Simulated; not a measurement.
Program: an electronic-structure code. Geometries: PBE0-D4/def2-TZVP. ΔE: electronic, gas phase. CBS: MP2 limit from def2 TZ/QZ plus the TZ coupled-cluster correction, frozen cores. Double bonds are as drawn, so ΔE can hold a change between cis and trans. DFT in def2-TZVPP. B3LYP here is the variant with VWN-RPA as its local correlation; programs differ in this. One conformer a species, not always the lowest.

Consider the formal exchange of groups at the Si–C bond: `O/C=[C](\[AlH2])[SiH3]` + `FC1COC1` → `FC1([SiH3])COC1` + `O/C=[CH]\[AlH2]`.

```csv
level,ΔE (kJ/mol),difference from CCSD(T)/CBS
PBE-D4,33.0,-1.8
r2SCAN-D4,34.3,-0.5
ωB97X-V,32.9,-1.9
ωB97M-V,32.7,-2.1
r2SCAN,34.5,-0.3
PBE0,36.8,2.0
B3LYP,32.9,-1.9
MP2/def2-TZVPP,39.4,4.6
HF/def2-QZVPP,39.2,4.4
HF/CBS(def2),39.3,4.5
CCSD(T)/CBS,34.8,0
```

Largest T1 diagnostic among the species: 0.014.

From PBE to PBE0 (25 % exact exchange), in def2-TZVPP and without D4, ΔE moves by +3.4 kJ/mol.

CCSD(T)/CBS has its own doubt, a few kJ/mol and more with outer-core shells, so smaller differences from it don't rank the levels.

Wall time of a run on species here: PBE0-D4/def2-TZVP vibrational analysis, 2.1 min. It ran on 2 threads of Arm Neoverse V1. Shared host; development build.
